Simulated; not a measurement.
Species: Lr XVIII. Configuration: [Hg] 5f6 (the NIST ground configuration).

Method: Dirac Kohn-Sham, PBEsol, spin-unpolarised, spherical densities, finite nucleus; open shells fill j = l - 1/2 first; Fermi nuclear charge, rms radius 5.95 fm (estimated from 0.836 A^(1/3) + 0.57 fm); computed with a radial shooting solver on a logarithmic mesh with Libxc functionals.

Energy parts (hartree):
part                       energy
total                 -37625.9838
kinetic                49540.9382
electron-nucleus      -99230.9936
Hartree                12635.0631
exchange-correlation    -570.9915

Orbitals (lengths in bohr, moments of r in powers of bohr; r(max) is where P^2 peaks; r(90%) holds 90 % of the orbital's charge):
1s1/2: occ. 2; eigenvalue (hartree) -5643.400; r(90%) 0.0215; r(max) 0.006498
2s1/2: occ. 2; eigenvalue (hartree) -1113.126; r(90%) 0.0753; r(max) 0.04046
2p1/2: occ. 2; eigenvalue (hartree) -1080.242; r(90%) 0.0643; r(max) 0.02772
2p3/2: occ. 4; eigenvalue (hartree) -829.3733; r(90%) 0.0801; r(max) 0.03820
3s1/2: occ. 2; eigenvalue (hartree) -300.4696; r(90%) 0.183; r(max) 0.1152
3p1/2: occ. 2; eigenvalue (hartree) -284.9049; r(90%) 0.175; r(max) 0.1056
3p3/2: occ. 4; eigenvalue (hartree) -225.4167; r(90%) 0.204; r(max) 0.1262
3d3/2: occ. 4; eigenvalue (hartree) -200.9412; r(90%) 0.181; r(max) 0.09607
3d5/2: occ. 6; eigenvalue (hartree) -189.7885; r(90%) 0.189; r(max) 0.1013
4s1/2: occ. 2; eigenvalue (hartree) -90.84066; r(90%) 0.380; r(max) 0.2550
4p1/2: occ. 2; eigenvalue (hartree) -83.48513; r(90%) 0.380; r(max) 0.2497
4p3/2: occ. 4; eigenvalue (hartree) -67.07689; r(90%) 0.435; r(max) 0.2881
4d3/2: occ. 4; eigenvalue (hartree) -55.49923; r(90%) 0.435; r(max) 0.2743
4d5/2: occ. 6; eigenvalue (hartree) -52.63537; r(90%) 0.450; r(max) 0.2847
4f5/2: occ. 6; eigenvalue (hartree) -37.39722; r(90%) 0.438; r(max) 0.2358
4f7/2: occ. 8; eigenvalue (hartree) -36.58493; r(90%) 0.445; r(max) 0.2403
5s1/2: occ. 2; eigenvalue (hartree) -30.94446; r(90%) 0.747; r(max) 0.5136
5p1/2: occ. 2; eigenvalue (hartree) -27.80693; r(90%) 0.770; r(max) 0.5216
5p3/2: occ. 4; eigenvalue (hartree) -23.28950; r(90%) 0.875; r(max) 0.5946
5d3/2: occ. 4; eigenvalue (hartree) -18.61917; r(90%) 0.945; r(max) 0.6209
5d5/2: occ. 6; eigenvalue (hartree) -17.91659; r(90%) 0.975; r(max) 0.6420
5f5/2: occ. 6; eigenvalue (hartree) -12.40241; r(90%) 1.14; r(max) 0.7023
5f7/2: occ. 0; eigenvalue (hartree) -12.25072; r(90%) 1.16; r(max) 0.7129
6s1/2: occ. 2; eigenvalue (hartree) -13.64590; r(90%) 1.40; r(max) 0.9909

The highest occupied level is 5f5/2 at -337.49 eV. For comparison, the ionisation energy in NIST's Atomic Spectra Database is 374 eV (theoretical). In exact Kohn-Sham theory the highest level is minus the ionisation energy, but local and semilocal functionals leave it too shallow, through self-interaction and a potential that decays too fast; potentials with the right tail come closer. The density falls to 0.001 e/bohr^3 at r = 2.02 bohr. Summed over all electrons, <r^2> = 17.96 bohr^2, which gives a Langevin (diamagnetic) susceptibility term of -14.2 x 10^-6 cm^3/mol.

Beside tabulated values, note that spin-unpolarised runs miss the spin-polarisation part of the exchange energy of open shells.

Time and hardware: the run behind this took 0.16 s of wall time on one thread (processor not recorded).
